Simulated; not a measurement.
## The atomisation energy (no zero-point term) down a group: Si to Sn

Gas-phase molecules, one atom swapped for its congeners: C2H4ClSi `C=C[SiH]Cl`; C2H4ClGe `C=[CH][GeH][Cl]`; C2H4ClSn `C=[CH][SnH][Cl]`. All are doublets with charge 0.

Shapes, held fixed at every level: PBE0-D4/def2-TZVP. Flexible molecules stand in one conformer, not always the lowest. Programs: an electronic-structure code. Values in eV.

How should the atomisation energy change along the series?

At CCSD(T)/def2-TZVPP the atomisation energy falls at every step, from 29.28 to 27.28 eV. Every level shows the same order. Spin contamination: C2H4ClSi (⟨S²⟩ up to 0.87), C2H4ClGe (⟨S²⟩ up to 0.85), C2H4ClSn (⟨S²⟩ up to 0.80). Open shells run unrestricted. For atoms past krypton def2 sets carry core potentials with scalar relativity. Relativity is left out for Ge. Outer-core shells of Ge, Sn are correlated in most correlated rows, in sets that cover them unevenly. Spin-orbit coupling, which grows down the group, is left out (summed over each molecule's free atoms 0.06, 0.16, 0.35 eV). Coupled cluster in double- or triple-zeta sets underbinds by a few per cent against its basis-set limit. CCSD also lacks the triples, which bind further.

| level | C2H4ClSi | C2H4ClGe | C2H4ClSn |
| --- | --- | --- | --- |
| HF/def2-TZVPP | 22.72 | 21.42 | 20.46 |
| PBE-D4/def2-TZVPP | 30.83 | 29.64 | 28.64 |
| B3LYP-D4/def2-TZVPP | 30.16 | 28.91 | 27.95 |
| wB97X-V/def2-TZVPP | 30.18 | 29.00 | 28.05 |
| B2PLYP/def2-TZVPP | 29.80 | 28.62 | 27.60 |
| CCSD/def2-TZVPP | 28.82 | 27.80 | 26.78 |
| CCSD(T)/def2-TZVPP | 29.28 | 28.29 | 27.28 |

Time and hardware: 15 timed runs behind this (inputs of 8 atoms) needed 2.4 s to 6.4 min of wall time each (median 6.5 s), on 4 threads of various Arm Neoverse and Intel Xeon processors. Among them: PBE-D4/def2-TZVPP single point (3 runs), 2.4 to 3.1 s each; CCSD(T)/def2-TZVPP single point (3 runs), 95 s to 6.4 min each. This isn't a like-for-like benchmark. The hosts were shared, so the times are rough. The program was a development build.
